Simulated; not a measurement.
Species: the osmium ion Os2+. Configuration: [Xe] 4f14 5d5.75 5f0.25 (fractional occupations, a model configuration). Calculated with a radial shooting solver on a logarithmic mesh with Libxc functionals: non-relativistic Kohn-Sham, PBE, spin-polarised, spherical densities, point nucleus; open shells are filled with parallel spins first (spin-orbit coupling, left out, can overturn this in heavy ions); relativity is left out, which matters for an element this heavy.

Local quantities along the radius. ELF = 1/(1 + alpha^2) is the electron localisation function; alpha = (tau - tau_W)/tau_unif compares the Pauli kinetic energy density with that of the uniform gas (summed over spins).

| r (bohr) | ELF | alpha |
|---|---|---|
| 0.0007754 | 1.000 | 0.02246 |
| 0.0009173 | 0.999 | 0.02311 |
| 0.001076 | 0.999 | 0.02388 |
| 0.001273 | 0.999 | 0.02486 |
| 0.001494 | 0.999 | 0.02601 |
| 0.001768 | 0.999 | 0.02750 |
| 0.002074 | 0.999 | 0.02929 |
| 0.002454 | 0.999 | 0.03166 |
| 0.00288 | 0.999 | 0.03455 |
| 0.003406 | 0.999 | 0.03851 |
| 0.003998 | 0.998 | 0.04350 |
| 0.004729 | 0.997 | 0.05058 |
| 0.005549 | 0.996 | 0.05990 |
| 0.006564 | 0.995 | 0.07383 |
| 0.007703 | 0.991 | 0.09325 |
| 0.009113 | 0.985 | 0.1242 |
| 0.01069 | 0.972 | 0.1703 |
| 0.01265 | 0.942 | 0.2486 |
| 0.01485 | 0.879 | 0.3713 |
| 0.01756 | 0.748 | 0.5799 |
| 0.02061 | 0.567 | 0.8737 |
| 0.02418 | 0.405 | 1.212 |
| 0.02861 | 0.330 | 1.425 |
| 0.03357 | 0.362 | 1.328 |
| 0.03971 | 0.487 | 1.026 |
| 0.0466 | 0.627 | 0.7707 |
| 0.05513 | 0.711 | 0.6371 |
| 0.06469 | 0.704 | 0.6487 |
| 0.07653 | 0.595 | 0.8245 |
| 0.08981 | 0.441 | 1.127 |
| 0.1062 | 0.369 | 1.308 |
| 0.1247 | 0.452 | 1.101 |
| 0.1475 | 0.619 | 0.7853 |
| 0.1731 | 0.702 | 0.6519 |
| 0.2047 | 0.632 | 0.7628 |
| 0.2402 | 0.406 | 1.208 |
| 0.2842 | 0.281 | 1.598 |
| 0.3335 | 0.427 | 1.159 |
| 0.3945 | 0.655 | 0.7262 |
| 0.463 | 0.725 | 0.6160 |
| 0.5477 | 0.656 | 0.7249 |
| 0.6427 | 0.465 | 1.072 |
| 0.7542 | 0.300 | 1.528 |
| 0.8922 | 0.339 | 1.397 |
| 1.047 | 0.544 | 0.9161 |
| 1.239 | 0.683 | 0.6812 |
| 1.453 | 0.673 | 0.6964 |
| 1.719 | 0.557 | 0.8919 |
| 2.018 | 0.386 | 1.260 |
| 2.387 | 0.210 | 1.937 |
| 2.801 | 0.090 | 3.182 |
| 3.313 | 0.023 | 6.553 |
| 3.888 | 0.004 | 15.53 |
| 4.599 | 0.002 | 23.24 |
| 5.397 | 0.003 | 19.79 |
| 6.385 | 0.003 | 17.88 |
| 7.493 | 0.003 | 19.50 |
| 8.863 | 0.002 | 25.41 |
| 10.4 | 0.001 | 39.66 |
| 12.3 | 0.000 | 82.15 |
| 14.44 | 0.000 | 221.6 |

On this mesh the ELF has minima near r = 0.029, 0.11, 0.28, 0.75 bohr, which separate the shells, and maxima near 0.055 (0.71), 0.17 (0.70), 0.46 (0.72), 1.2 (0.68).

Timing: the calculation behind this took 0.37 s on one thread (processor not recorded).
